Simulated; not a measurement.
Species: Ta4+. Configuration: [Kr] 4d10 4f14 5s2 5p5 5d1 6s1 (not the ground configuration). Calculated with a radial shooting solver on a logarithmic mesh with Libxc functionals: scalar-relativistic Kohn-Sham, BLYP, spin-polarised, spherical densities, finite nucleus; open shells are filled with parallel spins first (spin-orbit coupling, left out, can overturn this in heavy ions); Fermi nuclear charge, rms radius 5.3507 fm.

Normalised radial functions P(r) = r R(r), r in bohr:

```
   r/bohr * 5p up, o 6s up (the largest magnitude, 1.05, reaches the edge; | marks zero, & curves that meet)
0.0009263                             *o
 0.001438                             *o
 0.002251                             *o
 0.003495                             * o
 0.005471                             |*o
 0.008495                             |*o
   0.0133                             | o*
  0.02064                             o    *
  0.03231                           o |     *
  0.05017                          o  |     *
  0.07853                            o*
   0.1219                     *       |   o
   0.1908                       *     |  o
   0.2963                        o    |        *
   0.4638                         o   |          *
   0.7201                *            |        o
    1.127  *                          |    o
     1.75             *o              |
    2.739           o              *  |
    4.253                        o    *
    6.657                             &
```

5p up: eigenvalue -86.645 eV, 3 radial nodes at r = 0.0804, 0.234, 0.583 bohr, <r> = 1.25 bohr, 90 % of the charge inside 1.81 bohr. 6s up: eigenvalue -39.854 eV, 5 radial nodes at r = 0.0222, 0.0886, 0.229, 0.526, 1.27 bohr, <r> = 2.45 bohr, 90 % of the charge inside 3.44 bohr.

Cost: the run behind this took 0.34 s on one thread (processor not recorded).
